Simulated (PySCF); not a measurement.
# J couplings in C$_{4}$H$_{8}$F$_{2}$O$_{2}$

Geometry:
```json
{"atom": "C1", "x (Å)": "-0.283", "y (Å)": "1.813", "z (Å)": "0.771"}
{"atom": "C2", "x (Å)": "0.090", "y (Å)": "0.428", "z (Å)": "0.319"}
{"atom": "O3", "x (Å)": "1.407", "y (Å)": "0.466", "z (Å)": "-0.152"}
{"atom": "C4", "x (Å)": "1.897", "y (Å)": "-0.717", "z (Å)": "-0.642"}
{"atom": "F5", "x (Å)": "1.907", "y (Å)": "-1.685", "z (Å)": "0.328"}
{"atom": "O6", "x (Å)": "-0.761", "y (Å)": "-0.003", "z (Å)": "-0.722"}
{"atom": "C7", "x (Å)": "-1.613", "y (Å)": "-1.025", "z (Å)": "-0.409"}
{"atom": "F8", "x (Å)": "-2.626", "y (Å)": "-0.590", "z (Å)": "0.403"}
{"atom": "H9", "x (Å)": "-1.309", "y (Å)": "1.803", "z (Å)": "1.161"}
{"atom": "H10", "x (Å)": "0.407", "y (Å)": "2.157", "z (Å)": "1.554"}
{"atom": "H11", "x (Å)": "-0.228", "y (Å)": "2.500", "z (Å)": "-0.084"}
{"atom": "H12", "x (Å)": "0.019", "y (Å)": "-0.299", "z (Å)": "1.151"}
{"atom": "H13", "x (Å)": "1.285", "y (Å)": "-1.098", "z (Å)": "-1.478"}
{"atom": "H14", "x (Å)": "2.931", "y (Å)": "-0.524", "z (Å)": "-0.964"}
{"atom": "H15", "x (Å)": "-1.091", "y (Å)": "-1.841", "z (Å)": "0.128"}
{"atom": "H16", "x (Å)": "-2.050", "y (Å)": "-1.388", "z (Å)": "-1.352"}
```

Indirect spin–spin couplings were computed at B3LYP/pcJ-1 (spin–dipole term only in couplings to heteroatoms) (PySCF 2.14) on a PBE0-D3(BJ)/def2-SVP structure, for the isolated molecule, without vibrational or relativistic corrections. Couplings are averaged over pairs made equivalent by symmetry, fast rotation or ring inversion, so a value needn't be that of the named pair in this geometry, while other rotamers aren't included; one pair stands for each set, and the list holds a selection of those of at least 1.5 Hz over up to four bonds, among pairs with at least one C or F or H atom (others weren't computed). One-bond C–F couplings come out tens of Hz too large with common functionals.

Isotopes: ¹³C, ¹⁹F, ¹H, ¹⁷O. Couplings to quadrupolar nuclei such as 17O and 33S are rarely resolved in practice.

| pair | bonds | J (Hz) |
| --- | --- | --- |
| C1, C2 | 1 | 50.4 |
| C1, H9 | 1 | ? |
| C2, O3 | 1 | ? |
| C2, H12 | 1 | ? |
| O3, C4 | 1 | 27.5 |
| C4, F5 | 1 | -281.6 |
| C4, H13 | 1 | 175.5 |
| C4, H14 | 1 | 179.4 |
| C1, O3 | 2 | ? |
| C1, H12 | 2 | 2.2 |
| C2, C4 | 2 | -2.1 |
| C2, H9 | 2 | ? |
| O3, F5 | 2 | ? |
| O3, H12 | 2 | -2.5 |
| O3, H14 | 2 | -18.1 |
| F5, H13 | 2 | 69.6 |
| F5, H14 | 2 | 55.0 |
| H9, H10 | 2 | -13.8 |
| H13, H14 | 2 | -3.9 |
| C1, C4 | 3 | 2.1 |
| C2, H13 | 3 | 5.4 |
| C2, H14 | 3 | 10.7 |
| O3, H9 | 3 | -4.7 |
| C4, H12 | 3 | ? |
| H9, H12 | 3 | ? |
| O3, F8 | 4 | -2.1 |

Estimate the withheld couplings, with signs.

## Answers


- ¹J(C1,H9) = 135.7 Hz (bond length 1.098 Å, sp3 carbon)
- ¹J(C2,O3) = 25.1 Hz (mean over equivalent pairs that range from 24.2 to 25.9 Hz in this conformer)
- ¹J(C2,H12) = 164.2 Hz (bond length 1.107 Å, sp3 carbon)
- ²J(C1,O3) = -9.1 Hz (mean over equivalent pairs that range from -12.7 to -5.6 Hz in this conformer)
- ²J(C2,H9) = -4.2 Hz (mean over equivalent pairs that range from -8.5 to -1.9 Hz in this conformer)
- ²J(O3,F5) = -31.9 Hz (mean over equivalent pairs that range from -37.2 to -26.5 Hz in this conformer)
- ³J(C4,H12) = 4.4 Hz (mean over equivalent pairs that range from 3.1 to 5.7 Hz in this conformer)
- ³J(H9,H12) = 6.1 Hz (mean over equivalent pairs that range from 2.3 to 12.7 Hz in this conformer)

Cost: the B3LYP/pcJ-1 indirect spin-spin coupling run behind this (16 atoms in its input) needed 2.7 min of wall time on one thread of Arm Neoverse N1, with a peak memory of 1.3 GiB. The host was shared with other jobs, which can slow a run.
